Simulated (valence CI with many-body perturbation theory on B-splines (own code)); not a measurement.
Results of a calculation; reference values are marked as such.
# Run record, Mc LII

Level of theory: valence CI with perturbative core correlation (CI+MBPT): four valence electrons over a frozen Dirac-Fock core [Kr] 4d10 4f14, radial functions for each j: 6 s, 6 p, 5 d, 3 f, 1 g, with the one-electron correlation potential Σ1 (screened to all orders), the two-electron term Σ2, the three-electron term Σ3, Breit, model QED; selected single and double excitations, second order for the rest, scaled by the run's own slope (own B-spline code, finite nucleus).

Command, and the settings that its task file holds:

```sh
python run_cv.py task.json out
```

```
atom Mc  Z=115  mass_number=290  rms_radius_fm=6.1036
core [Kr] 4d10 4f14
valence 5s2 5p2
avg = 1
basis = S
breit = 1
cap = 10000
capref = 1200
cscale = 1
de = 0.0
dress = 0
eps = 2e-08
extrap = 1
h = 0.27
hh = 1
l2 = 3
lcore = 6
maxit = 60
n2 = 5
natural = 1
nlev = 20
nno = [3, 3, 3, 2, 1]
nroot = 26
nsp = [3, 3, 2, 1, 0]
pt2 = 1
qed = 1
rpa = 0
s1 = 1
s2 = 1
s3 = 1
screen = 1
tol = 2e-05
whole = 1
```

It took 61 s on 1 thread of Arm Neoverse V1, with other jobs on the host.

Log. The first blocks belong to the next ion, which gives the ionisation energy. Fields: 2J, parity (1 odd), roots, reference size, generating configurations, candidates as configurations/state functions, variational space P, stored matrix elements, Davidson steps; e2 is the range of second-order energies in hartree. The first line gives the box (bohr), its intervals, the orbitals and the steps of their self-consistent field. Window is the range of levels sought, series limit the energy at which the first omitted orbital would enter, core excitation an estimate of the first excitation out of the core, left out the lowest levels not solved, and shifts from estimates the range by which levels moved from their first estimate, all in cm⁻¹.

```
rmax 2.9 intervals 56 orbitals 36 references ['5s2 5p2', '5s2 5p 5d', '5s 5p3', '5s2 5p 5f', '5s2 5d2'] scf 3 t 1.3
2J=1 par=1 roots 2 ref 34 generators 3 cand 896/1311 P 553/812 nnz 0 it 0
2J=1 par=1 roots 2 ref 34 generators 6 cand 817/1235 P 643/938 nnz 0 it 0
   second order: generators 10 cand 919/1410 e2 -0.00000 -0.00000
reference levels 492, estimated 9, window 3283656 1/cm; series limit 8188847, core excitation 4104570
2J=0 par=0 roots 1 ref 27 generators 1 cand 38/45 P 384/457 nnz 0 it 0
2J=0 par=0 roots 1 ref 27 generators 3 cand 1548/2535 P 515/651 nnz 0 it 0
   second order: generators 7 cand 3069/5341 e2 -0.00001 -0.00001
2J=2 par=0 roots 1 ref 45 generators 1 cand 528/1588 P 635/1814 nnz 0 it 3
2J=2 par=0 roots 1 ref 45 generators 3 cand 2067/8915 P 778/2330 nnz 0 it 4
   second order: generators 7 cand 2605/11009 e2 -0.00001 -0.00001
2J=4 par=0 roots 1 ref 63 generators 1 cand 559/2180 P 717/2212 nnz 0 it 3
2J=4 par=0 roots 1 ref 63 generators 5 cand 2323/12434 P 879/2897 nnz 1.4e+06 it 5
   second order: generators 12 cand 3969/22005 e2 -0.00002 -0.00002
2J=4 par=1 roots 1 ref 71 generators 4 cand 1947/8101 P 1064/3487 nnz 1.6e+06 it 4
2J=4 par=1 roots 1 ref 71 generators 5 cand 1973/9958 P 1178/3898 nnz 2e+06 it 4
   second order: generators 9 cand 2387/12536 e2 -0.00002 -0.00002
left out: unestimated 5018245, estimated 3654593, shifts from estimates -5 to 13
operators 0.0
```

The Davidson iterations converged.

No measured spectrum was set against this ion. As an estimate, large intervals hold to a few tenths of a per cent, small ones and those within an open d or f shell to about a per cent. The list stops below the first excitations out of the core. The start configuration was taken from a lighter ion of the sequence.

| Property | Result |
| --- | --- |
| Valence energy | -399.5333 hartree |
| Ionisation energy | 2575 eV |
| Reference configurations for the orbitals | 5s2 5p2, 5s2 5p 5d, 5s 5p3, 5s2 5p 5f, 5s2 5d2 |
| Radial orbitals | 36 |
| Box radius | 2.872 bohr |
| Largest variational space | 3898 |
| Lowest levels | (5s^2 5p1/2^2) J=0 0, (5s^2 5p1/2 5p3/2) J=1 2596300, (5s^2 5p1/2 5p3/2) J=2 2624900 cm⁻¹ |

Levels are named by their leading jj configuration (3d3/2^4 stands for four electrons in 3d with j = 3/2), which in mixed levels can hold well under half, so a name can repeat and another be missing.
